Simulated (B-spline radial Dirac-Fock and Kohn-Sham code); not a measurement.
**Ionisation of each subshell: Md²⁷⁺**

System: the Md²⁷⁺ ion, [Xe] 4f14 5d6; nuclear rms radius 5.8921 fm (A = 258).

Method: relaxed Dirac-Fock hole states (ΔSCF) with Breit and QED corrections and a finite nucleus. Computed with a radial finite-basis atomic code. Correlation energy is missing from these numbers. Energies are counted from the vacuum level.

All terms are in eV, carry their sign (relaxation lowers the binding energy) and add up to the binding energy; ⟨r⟩ is the mean radius of the orbital in the initial state.

```csv
subshell,−ε (Koopmans),relaxation,Gaunt,retardation,QED,binding energy,⟨r⟩ (bohr)
1s,147410.2,-100.95,-741.75,72.43,-358.95,146281.0,0.012
2s,29362.9,-55.00,-95.57,7.78,-63.32,29156.8,0.049
2p1/2,28412.8,-61.63,-159.24,13.78,-8.20,28197.6,0.039
2p3/2,22248.8,-53.35,-95.32,23.97,-8.96,22115.1,0.050
3s,8260.7,-26.63,-20.09,1.74,-14.82,8200.9,0.127
3p1/2,7825.3,-28.46,-32.81,2.27,-2.38,7763.9,0.119
3p3/2,6356.1,-24.13,-19.19,5.07,-2.52,6315.3,0.139
3d3/2,5686.3,-28.08,-14.64,1.51,0.94,5646.0,0.120
3d5/2,5408.2,-26.71,-10.45,1.64,0.28,5372.9,0.125
4s,2781.4,-8.36,-5.20,0.48,-4.11,2764.2,0.273
4p1/2,2577.7,-8.64,-8.41,0.57,-0.57,2560.7,0.270
4p3/2,2168.8,-6.73,-4.55,1.33,-0.64,2158.2,0.307
4d3/2,1849.2,-7.28,-2.93,0.28,0.28,1839.6,0.301
4d5/2,1776.2,-6.73,-1.87,0.32,0.12,1768.1,0.311
4f5/2,1357.0,-7.81,-0.48,-0.05,0.29,1349.0,0.292
4f7/2,1336.7,-7.52,0.01,-0.04,0.22,1329.4,0.297
5s,1163.6,-1.34,-1.56,0.15,-1.21,1159.7,0.540
5p1/2,1071.7,-1.34,-2.39,0.16,-0.15,1068.0,0.550
5p3/2,951.7,-0.98,-1.30,0.40,-0.18,949.7,0.611
5d,803.2,-0.84,-0.58,0.09,0.06,801.9,0.656
```

For the deepest level, K (1s), the Breit terms make up -0.458 % of the binding energy, QED -0.245 % and orbital relaxation -0.069 %.

Spin-orbit splittings: 2p 6082.4 eV, 3p 1448.6 eV, 3d 273.1 eV, 4p 402.5 eV, 4d 71.50 eV, 4f 19.58 eV, 5p 118.3 eV.

Going to the tabulated ground configuration of the next ion removes an electron from O4,5 (5d), computed at 801.9 eV. NIST lists 794 ± 4 eV as the ionisation energy of this species (theoretical), -7.94 eV from the computed value. Where a p, d or f shell is open in either ion the computed value averages over both j values and all terms, while the table refers to the lowest levels; that difference holds spin-orbit splitting (largest in heavy or highly charged ions), term energies where several electrons share open shells, and correlation, and it can reach 10 % or more.
